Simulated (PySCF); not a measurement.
Electric field gradients and quadrupole coupling constants

Compound: cis-Sn(SMe2)2F4, C4H12F4S2Sn.
Cartesian coordinates in Å at the PBE0-D3(BJ)/def2-SVP level; atoms count from 1:
```
atom  x, y, z in Å
Sn1   -0.6190    0.0247   -0.6054
S2    -0.6423   -0.0671    2.0547
C3    -1.7929   -1.4479    2.2252
C4    -1.7298    1.3500    2.3186
H5    -2.6556   -1.2699    1.5695
H6    -2.0888   -1.5538    3.2774
H7    -1.2541   -2.3368    1.8749
H8    -2.5979    1.2561    1.6528
H9    -2.0231    1.3985    3.3757
H10   -1.1505    2.2349    2.0281
F11   -0.4625    0.0961   -2.5479
S12    2.0419   -0.0189   -0.6654
C13    2.2670    1.4241   -1.7272
C14    2.2196   -1.3739   -1.8455
H15    1.5910    1.3363   -2.5881
H16    3.3189    1.4962   -2.0339
H17    1.9700    2.2920   -1.1261
H18    1.5507   -1.1892   -2.6965
H19    3.2696   -1.4577   -2.1557
H20    1.8893   -2.2783   -1.3201
F21   -2.5595    0.0559   -0.4191
F22   -0.3034    1.9340   -0.2607
F23   -0.3814   -1.9159   -0.4071
```

Field gradients from the PBE0/pcSseg-1 (def2-TZVP on Sn) density (PySCF, non-relativistic but for the core potentials past Kr), principal values in atomic units, ordered |Vxx| ≤ |Vyy| ≤ |Vzz|:

| atom | Vxx | Vyy | Vzz |
| --- | --- | --- | --- |
| S2 | 0.2337 | 1.8165 | -2.0502 |
| S12 | 0.2329 | 1.8164 | -2.0492 |

Question: Find the asymmetry η = (Vxx − Vyy)/Vzz and the couplings χ = eQV/h (234.96 MHz × Q in barn × V in au), with Q(33S) = −0.0678 b.

Answer: 
```json
{"atom": "S2", "environment": "sulfur bonded to 2 C and Sn", "nucleus": "33S", "η": "0.77", "χzz (MHz)": "32.66", "χxx (MHz)": "-3.72", "χyy (MHz)": "-28.94"}
{"atom": "S12", "environment": "sulfur bonded to 2 C and Sn", "nucleus": "33S", "η": "0.77", "χzz (MHz)": "32.65", "χxx (MHz)": "-3.71", "χyy (MHz)": "-28.94"}
```

The tensor is traceless: Vxx + Vyy + Vzz = 0.

Question: What is Vzz at S2 in SI units (1 au = 9.71736 × 10²¹ V/m²)?

Answer: -2.0502 au = -19.923 × 10²¹ V/m².

Question: And the gradient at the other heavy atoms, for which no coupling is worked out here?

Answer: 
```csv
atom,environment,Vzz (au),η
C3,carbon bonded to S and 3 H,0.349,0.14
C4,carbon bonded to S and 3 H,0.350,0.14
F11,fluorine bonded to Sn,1.448,0.05
C13,carbon bonded to S and 3 H,0.350,0.14
C14,carbon bonded to S and 3 H,0.349,0.14
F21,fluorine bonded to Sn,1.447,0.04
F22,fluorine bonded to Sn,1.414,0.00
F23,fluorine bonded to Sn,1.416,0.01
```

Question: What couplings would deuterons (Q(2H) = 0.00286 b) have in place of the hydrogens, at this geometry?

Answer: 
| atom | bonded to | bond length (Å) | Vzz (au) | η | χzz (kHz) |
| --- | --- | --- | --- | --- | --- |
| H5 | C3 | 1.098 | 0.2802 | 0.05 | 188 |
| H6 | C3 | 1.098 | 0.2929 | 0.06 | 197 |
| H7 | C3 | 1.097 | 0.2888 | 0.08 | 194 |
| H8 | C4 | 1.098 | 0.2802 | 0.05 | 188 |
| H9 | C4 | 1.098 | 0.2929 | 0.06 | 197 |
| H10 | C4 | 1.097 | 0.2887 | 0.08 | 194 |
| H15 | C13 | 1.098 | 0.2803 | 0.05 | 188 |
| H16 | C13 | 1.098 | 0.2929 | 0.06 | 197 |
| H17 | C13 | 1.097 | 0.2888 | 0.08 | 194 |
| H18 | C14 | 1.098 | 0.2802 | 0.05 | 188 |
| H19 | C14 | 1.098 | 0.2929 | 0.06 | 197 |
| H20 | C14 | 1.097 | 0.2887 | 0.08 | 194 |

Geometry: PBE0-D3(BJ)/def2-SVP; no solvent, vibrations or thermal averaging. Atoms past krypton carry effective core potentials; spin–orbit coupling is left out. A larger basis could move these couplings by a tenth or more.

The run behind these numbers computed NMR shieldings as well. On an Intel Xeon 6975P-C with 2 threads, shared host with 192 logical CPUs at a one-minute load of 49, this took 54 s wall, 2.1 min CPU (grids of density and orbitals included) and 2.3 GiB of memory at its peak.
